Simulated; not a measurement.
The iridium ion Ir4+, 73 electrons, occupied as [Kr] 4d10 4f14 5s1.75 5p6 5d5.25 (fractional occupations, a model configuration).

All-electron calculation, scalar-relativistic Kohn-Sham, HCTH/407, spin-unpolarised, spherical densities, finite nucleus; Fermi nuclear charge, rms radius 5.4032 fm. Program: a radial shooting solver on a logarithmic mesh with Libxc functionals.

Energy parts (eV):
total: -485173.02
kinetic: 539069.15
electron-nucleus: -1200056.04
Hartree: 185477.76
exchange-correlation: -9663.89

Orbitals (lengths in bohr, moments of r in powers of bohr; <r^-3> diverges for s and p1/2):
| orbital | occ. | eigenvalue (eV) | <r^-3> |
|---|---|---|---|
| 1s | 2 | -76130.60 | - |
| 2s | 2 | -13370.80 | - |
| 2p | 6 | -11631.17 | 23040 |
| 3s | 2 | -3167.102 | - |
| 3p | 6 | -2657.938 | 5223 |
| 3d | 10 | -2096.531 | 659.1 |
| 4s | 2 | -714.9825 | - |
| 4p | 6 | -547.7417 | 1242 |
| 4d | 10 | -342.0016 | 136.0 |
| 4f | 14 | -112.7441 | 25.30 |
| 5s | 1.75 | -146.4435 | - |
| 5p | 6 | -102.3740 | 207.6 |
| 5d | 5.25 | -51.3866 | 14.41 |
| 6s | 0 | -42.3678 | - |
| 6p | 0 | -32.3160 | 34.32 |

The highest occupied level is 5d at -51.387 eV. Summed over all electrons, <r^2> = 33.01 bohr^2, which gives a Langevin (diamagnetic) susceptibility term of -26.1 x 10^-6 cm^3/mol. The density falls to 0.001 e/bohr^3 at r = 3.16 bohr. The electron density at the nucleus is 1.946e+06 e/bohr^3 (large components only).

Timing: the calculation behind this needed 0.16 s on one thread (processor not recorded).
